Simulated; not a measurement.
Species: the radium ion Ra3+. Configuration: [Hg] 6p5. Method: non-relativistic Kohn-Sham, revTPSS, spin-polarised, spherical densities, point nucleus; open shells are filled with parallel spins first (spin-orbit coupling, left out, can overturn this in heavy ions); meta-GGA in the generalised Kohn-Sham scheme; relativity is left out, which matters for an element this heavy; computed with a radial shooting solver on a logarithmic mesh with Libxc functionals.

Unscreened Slater integrals over Kohn-Sham orbitals (cm^-1). They are taken over the spin-up orbitals. Empty in this configuration: 5f.

\begin{tabular}{lr}
integral & value \\ \hline
F0(6p,6p) & 96360 \\
F2(6p,6p) & 53412 \\
F0(6p,6s) & 101110 \\
G1(6p,6s) & 69815 \\
F0(6p,5d) & 117450 \\
F2(6p,5d) & 37860 \\
G1(6p,5d) & 10608 \\
G3(6p,5d) & 10361 \\
F0(6p,5f) & 104780 \\
F2(6p,5f) & 49218 \\
G2(6p,5f) & 36010 \\
G4(6p,5f) & 26195 \\
F0(6s,6s) & 106940 \\
F0(6s,5d) & 128240 \\
G2(6s,5d) & 15357 \\
F0(6s,5f) & 112050 \\
G3(6s,5f) & 35469 \\
F0(5d,5d) & 200860 \\
F2(5d,5d) & 106750 \\
F4(5d,5d) & 72540 \\
F0(5d,5f) & 147650 \\
F2(5d,5f) & 65901 \\
F4(5d,5f) & 41136 \\
G1(5d,5f) & 75072 \\
G3(5d,5f) & 45902 \\
G5(5d,5f) & 32542 \\
F0(5f,5f) & 121630 \\
F2(5f,5f) & 59712 \\
F4(5f,5f) & 38434 \\
F6(5f,5f) & 27984 \\
\end{tabular}

Derived for the open shells (J is the average intra-shell exchange parameter used in DFT+U). 6p: J = F2/5 = 10680 cm^-1.

Timing: the run behind this needed 0.36 s of wall time on one thread (processor not recorded).
